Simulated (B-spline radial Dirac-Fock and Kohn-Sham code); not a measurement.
**L3 emission of Rf³⁺**

System: rutherfordium as Rf³⁺, 1s2 2s2 2p6 3s2 3p6 3d10 4s2 4p6 4d10 4f14 5s2 5p6 5d10 5f14 6s2 6p6 7s1 (predicted ground configuration).

The run's input, task.json:

```json
{"items": [{
  "Z": 104,
  "q": 3,
  "cfg": [[1, 0, 2], [2, 0, 2], [2, 1, 6], [3, 0, 2], [3, 1, 6], [3, 2, 10], [4, 0, 2], [4, 1, 6], [4, 2, 10], [4, 3, 14], [5, 0, 2], [5, 1, 6], [5, 2, 10], [5, 3, 14], [6, 0, 2], [6, 1, 6], [7, 0, 1]],
  "A": 267,
  "rrms": 5.9532,
  "do": ["binding", "quiet", "decay"],
  "holes": ["K", "L1", "L2", "L3", "M1", "M2", "M3", "M4", "M5", "N1", "N2", "N3", "N4", "N5", "N6", "N7"]
}]}
```

Launch: `python xray_run.py task.json out`

Level of theory: independent-particle radiative and Coulomb Auger rates from relativistic LDA hole-state orbitals, with Dirac-Fock energies; an atomic code on a B-spline grid.

```tsv
line	multipole	energy (eV)	rate (s⁻¹)	share (%)
L3-M1	E1	14679.4	5.18e+14	5.39
L3-M2	E2	15140.4	6.98e+12	0.0727
L3-M3	E2	16840.5	6.56e+12	0.0682
L3-M4	E1	17543.1	7.15e+14	7.43
L3-M5	E1	17855.7	6.26e+15	65.1
L3-N1	E1	20602.2	1.35e+14	1.40
L3-N4	E1	21629.4	1.50e+14	1.56
L3-N5	E1	21711.3	1.40e+15	14.6
L3-N6	E2	22156.3	3.02e+12	0.0315
L3-N7	E2	22179.0	1.64e+13	0.171
L3-O1	E1	22325.3	3.80e+13	0.395
L3-O4	E1	22679.4	3.33e+13	0.347
L3-O5	E1	22697.9	3.11e+14	3.24
L3-P1	E1	–	7.99e+12	0.0831
L3-O7	E2	22856.5	2.69e+12	0.0280
```

The listed lines hold 99.9 % of the radiative rate. A dash stands for an energy that rests on an unreliable hole state. The radiative width is 6.33 eV in the length form and 6.42 eV in the velocity form; the two differ because the transition energies are not eigenvalue differences of the potential that gave the orbitals.

Values without a named source are computed, but for edge energies of neutral atoms, which are taken from tables.
